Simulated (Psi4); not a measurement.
C₃H₃ (SMILES C#C[CH2]), doublet, at a GFN2-xTB geometry.

Here is a job for Psi4.
```
memory 2 GB

molecule {
0 2
  C     0.00115726    0.01003220    0.11038988
  C     0.01388675    0.12038277    1.32463807
  C    -0.01295680   -0.11232118   -1.23593195
  H     0.02483153    0.21526197    2.36864642
  H     0.90225786   -0.24555186   -1.78366465
  H    -0.93961264   -0.07827287   -1.77955781
}

set basis sto-3g
set reference uks

energy('pbe0')
print_variables()
```

Task: What does this run give for the number of basis functions, total energy, nuclear repulsion energy?

Result: 
| Quantity | Value |
|---|---|
| number of basis functions | 18 |
| total energy | -114.4177 Eh |
| nuclear repulsion energy | 53.8286 Eh |

These values belong to the state on which the SCF converged, which isn't shown to be the lowest.
